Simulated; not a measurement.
Born–Oppenheimer molecular dynamics of BH10NOSi3 (16 atoms, charge 0, multiplicity 1). It starts from a relaxed structure.

Method: RKS PBE-D4/STO-3G.

```
ensemble                      : NVE (velocity Verlet)
time step                     : 0.5 fs
steps asked                   : 250
starting velocities drawn for : 300 K
seed                          : 471401
```

First frame:

```xyz
16
Properties=species:S:1:pos:R:3
B -1.266 -1.542 1.139
Si -0.394 -0.875 -0.441
Si 1.787 -1.442 -0.559
Si -0.453 1.439 -0.438
N 0.397 2.274 0.893
O -2.059 2.073 -0.300
H -0.743 -1.470 2.195
H -2.361 -1.979 1.117
H -1.060 -1.286 -1.674
H 1.987 -2.883 -0.529
H 2.523 -0.869 0.558
H 2.396 -0.937 -1.782
H 0.218 1.885 -1.667
H 0.100 1.866 1.826
H 1.430 2.035 0.847
H -2.527 1.692 -1.141
```

(1) What does the run give?

(2) What happens to the structure?

(3) How do temperature and energy run in time?

Results:

(1) All steps were run.

- steps done: 250
- time covered: 125 fs
- mean temperature over the second half: 150 K
- spread of the potential energy over the second half: 1.9 meV per atom
- mean potential energy of the second half above the start: 17.1 meV per atom

The conserved energy stayed within 0.13 meV per atom of its start (net change 0.084 meV per atom), so the integration is sound. Over the second half the temperature averaged 0.50 of the 300 K drawn at the start: a run that starts near a minimum puts about half its kinetic energy into the potential. A run of 0.12 ps of so small a system gives no equilibrium averages. Limits of this set-up: minimal basis.

(2) The same pairs are bonded in the first frame and the last. Pairs count as bonded within 1.25 times the sum of covalent radii (0.12 Å more for H–H). This is one draw of velocities; another would differ in detail.

(3) 
| time (fs) | T (K) | potential energy less start (eV) | conserved less start (meV/atom) |
| --- | --- | --- | --- |
| 0 | 300 | 0.000 | 0.00 |
| 10 | 87 | 0.388 | 0.11 |
| 20 | 197 | 0.188 | 0.05 |
| 30 | 131 | 0.306 | 0.10 |
| 40 | 127 | 0.315 | 0.10 |
| 50 | 156 | 0.261 | 0.05 |
| 60 | 170 | 0.237 | 0.10 |
| 70 | 163 | 0.248 | 0.06 |
| 80 | 123 | 0.323 | 0.12 |
| 90 | 165 | 0.245 | 0.07 |
| 100 | 134 | 0.301 | 0.07 |
| 110 | 150 | 0.273 | 0.07 |
| 120 | 177 | 0.223 | 0.04 |

The run took 6.9 min on 1 thread of Intel(R) Xeon(R) 6975P-C (Granite Rapids) (shared host), peak memory 0.11 GiB.
